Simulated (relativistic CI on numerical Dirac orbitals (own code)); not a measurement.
## Level scheme of Cf⁶²⁺

Computed by Dirac-Coulomb-Breit CI, orbitals from a KLI potential per configuration, model QED (radiative potential, 1s self-energy scaled to tabulated hydrogen-like ionisation energies), unscaled Slater integrals (own radial code, finite nucleus).

CI space (outside the closed core [Ar] 3d10): 4s²4p⁶, 4s²4p⁵4d, 4s²4p⁵4f, 4s4p⁶4d, 4s4p⁶4f, 4s²4p⁵5s, 4p⁶4d4f, 4s²4p⁵5p, 4s²4p⁵5d, 4s4p⁶5s, 4s²4p⁵5f, 4s4p⁶5p, 4s²4p⁵5g, 4p⁶4f5s, 4s4p⁶5d, 4s²4p⁵6s, 4s4p⁶5f, 4s²4p⁵6p, 4s4p⁶5g, 4s²4p⁵6d, 4s²4p⁵6f, 4p⁶4d², 4p⁵4d³, 4p⁵4d²4f, 4p⁵4d²5s, 4p⁵4d²5p, 4p⁶4f², 4p⁵4d4f², 4p⁵4f³, 4p⁵4f²5s, 4p⁵4f²5p, 4p⁶4d5s, 4p⁵4d4f5s, 4p⁵4d5s², 4p⁵4d5s5p. Double excitations out of closed p, d and f shells are left out; levels of such configurations are missing from the list, as are those of other unlisted configurations, and high levels can miss mixing partners. These lack a partner that the ground configuration has and come out too high: 4s²4p⁵5d, 4s²4p⁵5f, 4s²4p⁵5g, 4s²4p⁵6s, 4s²4p⁵6p.

| No. | Configuration | Term | J | E (eV) | % | Lifetime (s) | jj configuration (%) |
| --- | --- | --- | --- | --- | --- | --- | --- |
| 1 | 4s²4p⁶ | ¹S | 0 | 0.00 | 100 |  | closed (100) |
| 2 | 4s²4p⁵4d | ³P° | 0 | 236.64 | 100 |  | 4p3/2^3 4d3/2 (100) |
| 3 | 4s²4p⁵4d | ³P° | 1 | 245.56 | 64 | 3.16e-11 | 4p3/2^3 4d3/2 (98) |
| 4 | 4s²4p⁵4d | ³F° | 3 | 247.94 | 55 | 1.91e-02 | 4p3/2^3 4d3/2 (100) |
| 5 | 4s²4p⁵4d | ³D° | 2 | 250.28 | 53 | 1.71e-03 | 4p3/2^3 4d3/2 (100) |
| 6 | 4s²4p⁵4d | ³F° | 4 | 327.04 | 100 | 3.51e-07 | 4p3/2^3 4d5/2 (100) |
| 7 | 4s²4p⁵4d | ¹D° | 2 | 330.97 | 47 | 2.76e-07 | 4p3/2^3 4d5/2 (100) |
| 8 | 4s²4p⁵4d | ³D° | 3 | 338.93 | 70 | 2.55e-07 | 4p3/2^3 4d5/2 (100) |
| 9 | 4s²4p⁵4d | ¹P° | 1 | 365.48 | 56 | 3.30e-13 | 4p3/2^3 4d5/2 (97) |
| 10 | 4s²4p⁵4f | ³D | 1 | 615.18 | 99 | 9.77e-13 | 4p3/2^3 4f5/2 (99) |
| 11 | 4s²4p⁵4f | ³G | 4 | 624.05 | 55 | 8.02e-13 | 4p3/2^3 4f5/2 (100) |
| 12 | 4s²4p⁵4f | ³D | 2 | 624.09 | 60 | 8.77e-13 | 4p3/2^3 4f5/2 (93) |
| 13 | 4s²4p⁵4f | ³F | 3 | 629.19 | 52 | 7.65e-13 | 4p3/2^3 4f5/2 (100) |
| 14 | 4s²4p⁵4f | ³G | 5 | 646.41 | 100 | 1.26e-12 | 4p3/2^3 4f7/2 (100) |
| 15 | 4s²4p⁵4f | ¹F | 3 | 651.13 | 45 | 1.30e-12 | 4p3/2^3 4f7/2 (99) |
| 16 | 4s²4p⁵4f | ³F | 4 | 656.80 | 70 | 1.21e-12 | 4p3/2^3 4f7/2 (100) |
| 17 | 4s²4p⁵4f | ¹D | 2 | 657.81 | 64 | 1.48e-12 | 4p3/2^3 4f7/2 (93) |
| 18 | 4s²4p⁵4d | ³F° | 2 | 672.78 | 74 | 1.19e-09 | 4p1/2 4p3/2^4 4d3/2 (100) |
| 19 | 4s²4p⁵4d | ³D° | 1 | 701.80 | 45 | 7.00e-14 | 4p1/2 4p3/2^4 4d3/2 (99) |
| 20 | 4s²4p⁵4d | ³P° | 2 | 758.70 | 46 | 1.13e-09 | 4p1/2 4p3/2^4 4d5/2 (100) |
| 21 | 4s²4p⁵4d | ³F° | 3 | 762.51 | 43 | 9.94e-10 | 4p1/2 4p3/2^4 4d5/2 (100) |
| 22 | 4s4p⁶4d | ³D | 1 | 867.25 | 99 | 7.36e-14 | 4s 4d3/2 (99) |
| 23 | 4s4p⁶4d | ³D | 2 | 872.05 | 68 | 7.79e-14 | 4s 4d3/2 (99) |
| 24 | 4s4p⁶4d | ³D | 3 | 949.10 | 98 | 8.11e-14 | 4s 4d5/2 (98) |
| 25 | 4s4p⁶4d | ¹D | 2 | 961.77 | 69 | 7.99e-14 | 4s 4d5/2 (99) |
| 26 | 4s²4p⁵4f | ³G | 3 | 1051.11 | 73 | 7.96e-13 | 4p1/2 4p3/2^4 4f5/2 (100) |
| 27 | 4s²4p⁵4f | ³F | 2 | 1061.46 | 44 | 7.13e-13 | 4p1/2 4p3/2^4 4f5/2 (99) |
| 28 | 4s²4p⁵4f | ³D | 3 | 1079.28 | 52 | 7.94e-13 | 4p1/2 4p3/2^4 4f7/2 (99) |
| 29 | 4s²4p⁵4f | ³G | 4 | 1079.79 | 41 | 1.28e-12 | 4p1/2 4p3/2^4 4f7/2 (100) |
| 30 | 4s4p⁶4f | ³F° | 2 | 1243.63 | 100 | 7.81e-14 | 4s 4f5/2 (100) |
| 31 | 4s4p⁶4f | ³F° | 3 | 1246.45 | 72 | 7.46e-14 | 4s 4f5/2 (98) |
| 32 | 4s4p⁶4f | ³F° | 4 | 1269.18 | 100 | 7.71e-14 | 4s 4f7/2 (100) |
| 33 | 4s4p⁶4f | ¹F° | 3 | 1275.13 | 72 | 7.83e-14 | 4s 4f7/2 (98) |
| 34 | 4s²4p⁵5s | ³P° | 2 | 1442.02 | 100 | 3.20e-11 | 4p3/2^3 5s (100) |
| 35 | 4s²4p⁵5s | ¹P° | 1 | 1445.17 | 66 | 4.26e-14 | 4p3/2^3 5s (100) |
| 36 | 4s²4p⁵5p | ³P | 1 | 1527.04 | 49 | 5.33e-14 | 4p3/2^3 5p1/2 (100) |
| 37 | 4s²4p⁵5p | ³D | 2 | 1528.34 | 50 | 5.34e-14 | 4p3/2^3 5p1/2 (100) |
| 38 | 4s²4p⁵5p | ¹P | 1 | 1719.63 | 55 | 7.83e-14 | 4p3/2^3 5p3/2 (100) |
| 39 | 4s²4p⁵5p | ³D | 3 | 1719.79 | 100 | 7.76e-14 | 4p3/2^3 5p3/2 (100) |
| 40 | 4s²4p⁵5p | ³P | 2 | 1724.68 | 67 | 7.61e-14 | 4p3/2^3 5p3/2 (100) |
| 41 | 4s²4p⁵5p | ¹S | 0 | 1736.61 | 63 | 8.37e-14 | 4p3/2^3 5p3/2 (100) |
| 42 | 4p⁶4d² | ³F | 2 | 1739.94 | 70 |  | 4d3/2^2 (99) |
| 43 | 4p⁶4d² | ³P | 0 | 1754.14 | 65 |  | 4d3/2^2 (99) |
| 44 | 4p⁶4d² | ³F | 3 | 1822.51 | 100 |  | 4d3/2 4d5/2 (100) |
| 45 | 4p⁶4d² | ³P | 2 | 1828.80 | 50 |  | 4d3/2 4d5/2 (99) |

Energies count from the lowest computed level; ° marks odd parity; lifetimes are radiative, by E1, M1, E2, M2, E3 decay to levels of this space only; some are left blank where a channel outside the calculation adds to the decay or the decay crosses a small, uncertain gap. Filled j subshells are mostly left out of the jj labels.

The mean weight of the leading LS term, summed over parents, in these 45 levels is 69 %, and that of the leading jj configuration (from the same eigenvectors) 99 %, so jj coupling describes them better and the LS labels are nominal.

At this charge energies of transitions that change n are usually good to better than 1 %, and those within a shell (Δn = 0) to a few per cent.

LS names give the leading component of a level, which can be under half, so a name can repeat, a term be missing and a line seem to break the LS rules.

The calculation behind this needed 3.7 s on one thread of Arm Neoverse V2. The host was shared with other jobs.
